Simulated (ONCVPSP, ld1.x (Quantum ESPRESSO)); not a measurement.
## Pseudopotentials across the periodic table

Generated with ld1.x 7.5 (TM, RRKJ, ultrasoft, PAW), atompaw 4.2 or ONCVPSP 4.0.1. The cutoff is in Ry: for ld1.x and atompaw files where the sum of valence levels is converged to 10 mRy in a Bessel basis, for ONCV files where the hardest occupied wave has 1 mHa per electron of residual kinetic energy. The error is the largest all-electron minus pseudo excitation energy over each file’s own test configurations (ionisations up to +4, promotions, holes and added fractions of an electron), all of which were solved. The labels leave out finer settings (local radius, basis sizes, second energies), which also bear on the numbers. Spin-polarised tests are not counted. The rows are a selection from randomly drawn settings: files with unsolved tests, undetermined cutoffs or missed reference levels are left out.

A true bound ghost makes a file unfit for plane-wave use even where its test errors are small: the radial tests pick states by their node count and pass the ghost by.

| element | potential | cutoff (Ry) | largest error (meV) | bound ghosts |
| --- | --- | --- | --- | --- |
| He | ONCV, PBE, scalar-relativistic, rc 0.45/0.45 (sp), local s, core correction no, reference 1s2, qcut 15/18.8, projectors 0/2 | 188 | +1.6 | none |
| Be | TM semilocal, PBE, scalar-relativistic, rc 2.15/4.20 (sp), local p, core correction yes, reference 2s2 2p0 | 8 | -226 | none |
| Be | TM, PBE, scalar-relativistic, rc 2.20/4.20/3.70 (spd), local d, core correction yes, reference 2s2 2p0 | 8 | -235 | none |
| Cl | PAW, PBE, scalar-relativistic, rc 1.96/1.00 (sp), local smoothed, core correction yes, reference 3s2 3p3 | 55 | -21 | p |
| Sc | ONCV, PBE, scalar-relativistic, rc 2.35/2.45/1.80 (spd), local smoothed, core correction yes, reference 3d1 4s1, qcut 3/2.8/9.5, projectors 1/1/2 | 58 | -43 | none |
| Ga | RRKJ, PBE, scalar-relativistic, rc 1.95/1.82/0.85 (spd), local p, core correction no, reference 3d10 4s1 4p2 | 260 | -784 | s |
| Fr | ONCV, revPBE, scalar-relativistic, rc 2.90/3.95/4.15 (spd), local smoothed, core correction yes, reference 6s2 6p6 7p1, qcut 4.5/3.6/2.3, projectors 2/2/2 | 12 | -83 | none |
| U | ONCV, PBEsol, scalar-relativistic, rc 2.05/3.25/3.45/1.90 (spdf), local f, core correction yes, reference 5f3 6s2 6p6 6d1 7s1 7p1, qcut 4.6/4.4/5.4/9.9, projectors 2/2/1/0 | 71 | +115 | s, p |

(1) Fill in the row for At: ONCV, PBE, fully relativistic, rc 1.50/1.70/1.80 (spd), local smoothed, core correction no, reference 5p6 5d10 6s2 6p3, qcut 3.6/6.9/8.4, projectors 2/2/1.

## Answers

(1) cutoff 132 Ry, largest error +21 meV, bound ghosts: s.

Timing: 9 timed runs behind this needed 1.7 to 7.1 s of wall time each (median 2.6 s), on one thread (processor not recorded).
